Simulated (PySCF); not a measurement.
Ionisation energy of At⁷⁰⁺ by level of theory

At⁷⁰⁺ [Ne] 3s2 3p3 (4S) → At⁷¹⁺ [Ne] 3s2 3p2 (3P), as a difference of total energies. Computed with PySCF 2.14 in an uncontracted even-tempered set (19 s from 23 bohr⁻², ratio 2.2; 14 p from 30 bohr⁻², ratio 2.2; 5 d from 110 bohr⁻², ratio 2.4; 4 f from 170 bohr⁻², ratio 2.4; 4 g from 250 bohr⁻², ratio 2.4), with scalar relativity by spin-free X2C-1e. Correlated levels: outer shells: 1s2 frozen; virtual orbitals above 40 to 60 times the deepest correlated orbital energy dropped. The calculations carry no spin-orbit coupling.

```
                method  ionisation energy (eV)
                   UHF                  8717.6
                   LDA                  8716.3
                   PBE                  8717.8
                  PBE0                  8718.2
                r2SCAN                  8719.9
                revPBE                  8717.9
                  BLYP                  8718.5
    MP2 (outer shells)                  8718.5
SCS-MP2 (outer shells)                  8718.2
```

Spin-orbit coupling is strong in these open shells (close to jj coupling). The scalar numbers leave it out and a first-order estimate fails, so it can dominate the gap to the real levels.

The ground level that NIST lists for one species does not belong to the high-spin term computed here, so part of any gap is the choice of state.

Breit and QED terms and the two-electron picture change are absent.

For comparison: 8480 ± 60 eV (theoretical estimate listed by NIST; NIST Atomic Spectra Database, ionization energies).
